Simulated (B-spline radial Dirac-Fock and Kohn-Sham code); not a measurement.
Magnetic form factor of the 5f shell of Th²⁺

System: thorium as Th²⁺, configuration 1s2 2s2 2p6 3s2 3p6 3d10 4s2 4p6 4d10 4f14 5s2 5p6 5d10 5f1 6s2 6p6 6d1, inside a Watson sphere of charge -2 and radius 2.2 Å (a model of the Madelung potential; inside it an electron's potential energy is raised by 13.1 eV).

Input file task.json (cfg lists n, l and occupation; rrms is the nuclear radius in fm):

```json
{"items": [{
  "Z": 90,
  "q": 2,
  "cfg": [[1, 0, 2], [2, 0, 2], [2, 1, 6], [3, 0, 2], [3, 1, 6], [3, 2, 10], [4, 0, 2], [4, 1, 6], [4, 2, 10], [4, 3, 14], [5, 0, 2], [5, 1, 6], [5, 2, 10], [5, 3, 1], [6, 0, 2], [6, 1, 6], [6, 2, 1]],
  "A": 232,
  "rrms": 5.7848,
  "watson": [-2, 2.2],
  "do": ["scatter"],
  "s": [0.0, 0.05, 0.1, 0.15, 0.2, 0.25, 0.3, 0.35, 0.4, 0.45, 0.5, 0.6, 0.7, 0.8, 0.9, 1.0, 1.1, 1.2, 1.4, 1.6, 1.8, 2.0, 2.5, 3.0, 3.5, 4.0, 5.0, 6.0],
  "pz": [0, 0.1, 0.14, 0.18, 0.25, 0.33, 0.45, 0.61, 0.83, 1.1, 1.5, 2.1, 2.8, 3.8, 5.1, 6.9, 9.3, 13.0, 17.0, 23.0, 31.0],
  "hv_scatter": [2000, 5000, 8047.8, 10000, 17479.3, 20000, 30000, 500000]
}]}
```

Command: `python xray_run.py task.json out`

The computed values come from a radial atomic solver: Dirac-Fock orbitals of the configuration average with a finite nucleus. ⟨j_K⟩ is the integral of the 5f radial density with the spherical Bessel function j_K(4πsr), s = sin θ/λ.

| s (Å⁻¹) | ⟨j0⟩ | ⟨j2⟩ | ⟨j4⟩ | ⟨j6⟩ |
| --- | --- | --- | --- | --- |
| 0 | 1.0000 | 0.0000 | 0.0000 | 0.0000 |
| 0.05 | 0.9412 | 0.0231 | 0.0003 | 0.0000 |
| 0.1 | 0.7909 | 0.0780 | 0.0039 | 0.0002 |
| 0.15 | 0.6023 | 0.1373 | 0.0143 | 0.0013 |
| 0.2 | 0.4205 | 0.1811 | 0.0310 | 0.0045 |
| 0.25 | 0.2696 | 0.2026 | 0.0507 | 0.0101 |
| 0.3 | 0.1562 | 0.2040 | 0.0694 | 0.0177 |
| 0.35 | 0.0777 | 0.1907 | 0.0844 | 0.0265 |
| 0.4 | 0.0273 | 0.1688 | 0.0946 | 0.0354 |
| 0.45 | -0.0021 | 0.1430 | 0.0998 | 0.0436 |
| 0.5 | -0.0168 | 0.1166 | 0.1006 | 0.0504 |
| 0.6 | -0.0208 | 0.0697 | 0.0924 | 0.0592 |
| 0.7 | -0.0106 | 0.0355 | 0.0769 | 0.0616 |
| 0.8 | 0.0013 | 0.0140 | 0.0593 | 0.0590 |
| 0.9 | 0.0103 | 0.0023 | 0.0427 | 0.0532 |
| 1 | 0.0155 | -0.0027 | 0.0288 | 0.0456 |
| 1.1 | 0.0173 | -0.0035 | 0.0180 | 0.0375 |
| 1.2 | 0.0168 | -0.0023 | 0.0101 | 0.0297 |
| 1.4 | 0.0124 | 0.0023 | 0.0015 | 0.0167 |
| 1.6 | 0.0070 | 0.0059 | -0.0010 | 0.0079 |

Radial moments of the shell: ⟨r²⟩ = 3.327, ⟨r⁴⟩ = 26.22, ⟨r⁶⟩ = 473.0 in powers of bohr.
